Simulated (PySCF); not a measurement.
Intended: CH5GaN, charge +1, singlet, geometry from GFN2-xTB (such geometries of metal compounds can be far from the true shape), M062X/6-31G** in PySCF.

The PySCF input:
```python
from pyscf import gto, scf, dft

mol = gto.Mole()
mol.atom = '''
    Ga   -0.020782   -0.041393    0.018720
    C    -0.329657    1.590347   -1.183725
    H    -1.183712    2.142603   -0.780540
    H    -0.533255    1.223758   -2.194273
    H     0.585327    2.190416   -1.152936
    N     0.456383   -1.421577    1.124747
    H     0.548975   -2.362451    0.735364
    H     0.010157   -1.502186    2.041189
'''
mol.basis = '6-31g**'
mol.charge = 1
mol.spin = 0
mol.verbose = 3
mol.build()

mf = dft.RKS(mol)
mf.xc = 'm062x'
mf.disp = 'd3-bj'
mf.kernel()
```

Output, abridged:

```
Traceback (most recent call last):
  File "input.py", line 23, in <module>
    mf.kernel()
  File "<string>", line 2, in kernel
  File "site-packages/pyscf/scf/hf.py", line 2099, in scf
  File "site-packages/pyscf/scf/hf.py", line 133, in kernel
  File "site-packages/pyscf/scf/hf.py", line 311, in energy_tot
  File "site-packages/pyscf/scf/dispersion.py", line 256, in check_disp
ValueError: Unknown dispersion version d3-bj.
```

**Question.** Diagnose this run.

**Answer.** The dispersion key is misspelt. The run stops with an error: `ValueError: Unknown dispersion version d3-bj.`. Mend: drop it, as the mended run does; the intended level has no dispersion term. The valid spelling is d3bj, but the standard D3 correction for M06-2X uses zero damping, not BJ damping.
```diff
 mf.xc = 'm062x'
-mf.disp = 'd3-bj'
 mf.kernel()
```
The mended run converges to -2020.13368 Eh.
